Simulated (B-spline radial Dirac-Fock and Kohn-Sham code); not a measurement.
**Electron momentum distribution of Np⁶⁰⁺: Compton profiles**

System: neptunium as Np⁶⁰⁺, configuration [Ar] 3d10 4s2 4p3.

Calculated with an atomic code on a B-spline grid, using the impulse approximation on Dirac-Fock densities. pz is in atomic units of momentum; subshell profiles are per electron, for a selection of subshells; open shells are spread over both j values by their weights.

```csv
pz,J total,J 2p3/2,J 3d5/2,J 4s1/2,J 4p3/2
0,1.088,0.0150,0.0240,0.0945,0.0643
0.58,1.084,0.0150,0.0240,0.0928,0.0642
0.82,1.080,0.0150,0.0240,0.0912,0.0642
1.2,1.071,0.0150,0.0240,0.0876,0.0641
1.6,1.058,0.0150,0.0240,0.0825,0.0639
2.3,1.028,0.0150,0.0240,0.0715,0.0628
3.3,0.9718,0.0150,0.0240,0.0537,0.0590
4.7,0.8773,0.0150,0.0240,0.0316,0.0484
6.7,0.7449,0.0149,0.0238,0.0156,0.0281
9.4,0.6091,0.0147,0.0230,0.0130,0.0103
13,0.4723,0.0142,0.0200,0.00922,0.00699
19,0.2824,0.0123,0.0124,0.00192,0.00374
27,0.1437,0.00889,0.00473,0.00140,0.000652
38,0.06562,0.00467,0.00103,0.000454,0.000502
54,0.02618,0.00155,0.000125,5.80e-05,0.000226
77,0.009959,0.000324,9.55e-06,4.46e-05,4.70e-05
```

J(0) = 1.088. The 4s1/2 subshell gives the largest part, 17 %.

Mean momentum ⟨p⟩ by subshell (a.u.): 1s1/2 114, 2s1/2 40.5, 2p1/2 52.4, 2p3/2 42.0, 3s1/2 20.5, 3p1/2 24.3, 3p3/2 21.3, 3d3/2 25.4, 3d5/2 24.5, 4s1/2 12.7, 4p1/2 14.3, 4p3/2 13.2.
